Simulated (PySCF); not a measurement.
SMILES C[O][AlH][O][Si](C)(C)C (GFN2-xTB optimised geometry):

```
21

Al     1.090    -0.911     0.000
H      2.590    -0.911     0.000
O      0.378    -2.397    -0.001
C     -0.180    -3.679     0.003
H      0.402    -4.335     0.654
H     -1.210    -3.642     0.366
H     -0.176    -4.090    -1.009
O      0.342     0.583     0.000
Si    -0.364     2.071    -0.008
C      0.934     3.327     0.603
C     -0.896     2.452    -1.798
C     -1.869     2.013     1.161
H      0.533     4.335     0.610
H      1.813     3.325    -0.034
H      1.262     3.095     1.612
H     -0.043     2.449    -2.470
H     -1.370     3.426    -1.871
H     -1.602     1.712    -2.165
H     -1.569     1.756     2.173
H     -2.590     1.268     0.837
H     -2.377     2.971     1.200
```

Level of theory: PBE0/def2-SVP (PySCF).

Q: What are the frontier orbital energies and the dipole moment?

A: HOMO-2 -7.85 eV, HOMO-1 -7.84 eV, HOMO -7.78 eV, LUMO 0.32 eV, LUMO+1 0.60 eV; dipole moment 1.20 D.

On the same geometry PBE/def2-SVP run with PySCF 2.14.0 gives HOMO-2 -6.40 eV, HOMO-1 -6.39 eV, HOMO -6.25 eV, LUMO -0.48 eV, LUMO+1 -0.25 eV; dipole moment 1.21 D.

Meta-Löwdin charges at PBE0/def2-SVP: Al1 0.97, H2 -0.19, O3 -0.61, C4 -0.06, H5 0.10, H6 0.10, H7 0.10, O8 -0.82, Si9 1.10, C10 -0.57, C11 -0.57, C12 -0.57, H13 0.11, H14 0.11, H15 0.11, H16 0.11, H17 0.11, H18 0.11, H19 0.11, H20 0.11, H21 0.11.
